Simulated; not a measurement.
Results of a calculation; reference values are marked as such.
The selenium ion Se2+, 32 electrons, occupied as [Ar] 3d9.5 4s2 4p2 5s0.5 (fractional occupations, a model configuration). Level of theory: Dirac Kohn-Sham, exchange-only B88, spin-unpolarised, spherical densities, finite nucleus; open shells fill j = l - 1/2 first; Fermi nuclear charge, rms radius 4.14 fm (a radial shooting solver on a logarithmic mesh with Libxc functionals).

Normalised radial functions P(r) = r R(r) (large component), r in bohr:

r,4s1/2,4d3/2
0.004043,0.0655,0.0000
0.005393,0.0824,0.0000
0.007192,0.1019,0.0001
0.009593,0.1230,0.0001
0.01279,0.1435,0.0003
0.01707,0.1591,0.0006
0.02276,0.1634,0.0013
0.03036,0.1471,0.0029
0.04049,0.1003,0.0060
0.054,0.0166,0.0123
0.07203,-0.0980,0.0241
0.09607,-0.2149,0.0449
0.1281,-0.2779,0.0783
0.1709,-0.2203,0.1255
0.2279,-0.0148,0.1810
0.304,0.2658,0.2285
0.4055,0.4420,0.2418
0.5408,0.3361,0.1944
0.7213,-0.0634,0.0754
0.962,-0.5556,-0.1051
1.283,-0.8618,-0.3160
1.711,-0.8293,-0.5049
2.283,-0.5416,-0.6036
3.044,-0.2350,-0.5683
4.06,-0.0630,-0.4154
5.416,-0.0092,-0.2202
7.223,-0.0006,-0.0760
9.634,0.0000,-0.0148
12.85,0.0000,-0.0014

4s1/2: eigenvalue -40.393 eV, 3 radial nodes at r = 0.0565, 0.232, 0.695 bohr, <r> = 1.64 bohr, 90 % of the charge inside 2.41 bohr. 4d3/2 (empty): eigenvalue -11.838 eV, 1 radial node at r = 0.822 bohr, <r> = 3.00 bohr, 90 % of the charge inside 4.63 bohr.

The calculation behind this took 0.11 s on one thread (processor not recorded).
